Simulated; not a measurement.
Input (r2SCAN/def2-TZVP):

Input:
```yaml
crystal:
  periodic: [false, false, false]
  atoms:
    - {symbol: N, position_ang: [-0.99925183, -0.58404635, 0.01476071]}
    - {symbol: N, position_ang: [0.98020722, -0.61545350, 0.01558941]}
    - {symbol: O, position_ang: [-1.20182693, 0.54398221, -0.01378481]}
    - {symbol: O, position_ang: [1.21849096, 0.50558016, -0.01277155]}
basis:
  gaussian:
    orbitals: def2-TZVP
hamiltonian:
  xc: {name: r2SCAN}
relax: {f_tol: 0.003, max_steps: 100}
```

End of the output:

```
relax step   3: F+E_penalty+E_count = -7068.70090631 eV  Δ(F+E_penalty+E_count) = -6.485e-4 eV  max|allowed force component| = 3.535e-2 eV/Å  Δτ_max = 0.0081 Å  (33 SCF iters, accepted)
these checks for a lower state are left out or cut short: starts, cluster_reference, orbital_swaps, neighbouring_geometries, increment
integrals: 0.03 GiB planned
612 factors; their error is unknown
mean field: 0.31 GiB planned
mean field -7068.70093780 eV, -259.7699681265 hartree, gradient 9.0e-6 eV, S^2 0.000000; 0 other end points of the search recorded, 0 dependent functions left out
the calculation of the forces begins
reference -7068.70094297 eV, -259.7699683167 hartree; 15, 15 occupied and 109, 109 virtual orbitals, 612 factors
relax step   4: F+E_penalty+E_count = -7068.70093780 eV  Δ(F+E_penalty+E_count) = -3.149e-5 eV  max|allowed force component| = 9.751e-3 eV/Å  Δτ_max = 0.0018 Å  (35 SCF iters, accepted)
these checks for a lower state are left out or cut short: starts, cluster_reference, orbital_swaps, neighbouring_geometries, increment
integrals: 0.03 GiB planned
612 factors; their error is unknown
mean field: 0.31 GiB planned
mean field -7068.70093874 eV, -259.7699681610 hartree, gradient 9.0e-6 eV, S^2 0.000000; 0 other end points of the search recorded, 0 dependent functions left out
the calculation of the forces begins
reference -7068.70094391 eV, -259.7699683511 hartree; 15, 15 occupied and 109, 109 virtual orbitals, 612 factors
relax step   5: F+E_penalty+E_count = -7068.70093874 eV  Δ(F+E_penalty+E_count) = -9.377e-7 eV  max|allowed force component| = 3.521e-4 eV/Å  Δτ_max = 0.0001 Å  (35 SCF iters, accepted)
integrals: 0.03 GiB planned
612 factors; their error is unknown
mean field: 0.31 GiB planned
mean field evaluation 64: about -7068.7008 eV, gradient 4.3e-1 eV
mean field -7068.70093874 eV, -259.7699681610 hartree, gradient 9.0e-6 eV, S^2 0.000000; 1 other end points of the search recorded, 0 dependent functions left out
the calculation of the forces begins
reference -7068.70094391 eV, -259.7699683511 hartree; 15, 15 occupied and 109, 109 virtual orbitals, 612 factors
Total energy: -7068.70094391 eV, -259.7699683511 hartree
Atom 0 at    -1.014809    -0.587258     0.014842 Å, force     0.000165    -0.000352     0.000009 eV/Å
Atom 1 at     0.995655    -0.619157     0.015683 Å, force    -0.000176    -0.000347     0.000009 eV/Å
Atom 2 at    -1.192724     0.547296    -0.013869 Å, force     0.000045     0.000349    -0.000009 eV/Å
Atom 3 at     1.209498     0.509182    -0.012863 Å, force    -0.000034     0.000350    -0.000009 eV/Å
Dipole moment:     0.000416     0.026211    -0.000663 e Å
```
